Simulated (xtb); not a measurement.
Cu$_{2}$ (SMILES [Cu][Cu]), singlet, from a rough starting geometry (GFN-xTB shapes and energies of metal compounds can be far from the true ones).

The xtb input:
```
$ xtb mol.xyz --gfn 2 --opt vtight --json

# file mol.xyz
2

Cu     0.02291416    -0.04551381    -1.12841670
Cu    -0.04417941     0.04126376     1.08428476
```

Question: What HOMO-LUMO gap does xtb with GFN2-xTB give?

Answer: 5.67 eV

Question: Predict the total energy at the end of the optimisation from GFN2-xTB.

Answer: -7.7757 Eh
